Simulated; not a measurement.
Ideal-gas functions of CH4BF2N, SMILES `NBC(F)F` at 600 K and 1 bar, from a frequency run at PBE0-D4/def2-TZVP.

Molar mass 78.86 g/mol, point group C1 (symmetry number 1), electronic degeneracy 1, moments of inertia 58.298, 132.996, 174.88 u Å². Harmonic wavenumbers (cm⁻¹, unscaled): 86, 212, 324, 503, 530, 641, 695, 819, 905, 937, 1070, 1119, 1168, 1351, 1369, 1452, 1641, 2646, 3034, 3607, 3711.

Use S(trans) = R[1.5 ln M + 2.5 ln T − 1.1517]; rotational temperatures θ = 24.2544 K / I; S(rot) = R[ln(√π/σ · √(T³/θAθBθC)) + 1.5]; for each mode x = 1.438777 ν̃/T, S = R[x/(eˣ − 1) − ln(1 − e⁻ˣ)] and H = RT x/(eˣ − 1); 1 cm⁻¹ = 0.0119627 kJ/mol; R = 8.31446 J/(mol·K).

Question: By hand: the entropy, in J/(mol·K).

Answer: Translation 177.9. Rotation: θ = 0.416, 0.1824, 0.1387 K, giving 115.9. Vibration, mode by mode: 21.46, 14.03, 10.62, 7.24, 6.86, 5.51, 4.97, 3.92, 3.33, 3.14, 2.44, 2.22, 2.03, 1.43, 1.38, 1.18, 0.82, 0.11, 0.05, 0.01, 0.01, in all 92.8. Electronic 0.0. Sum 386.6 J/(mol·K).

Question: By hand: H − E and G − E in kJ/mol, counted from the electronic energy.

Answer: Zero-point energy ½ × 27820 × 0.0119627 = 166.4; thermal vibration 30.3; translation, rotation and pV give 4 RT = 20.0. H − E = 216.7 kJ/mol, and G − E = 216.7 − 600 × 386.6/1000 = -15.3 kJ/mol.

Vibration gives 24 % of the entropy, 21.5 J/(mol·K) of it from the mode under 150 cm⁻¹: soft modes count most, and the harmonic formula is weakest for them. The sum counts one conformer and one mirror image; others add a mixing term.

Wall-clock times of runs on this molecule (9 atoms): PBE0-D4/def2-TZVP relaxation, 46 s; PBE0-D4/def2-TZVP vibrational analysis, 2.5 min. They ran on 2 threads of Arm Neoverse V1. The hosts were shared with other jobs. The program was a development build.
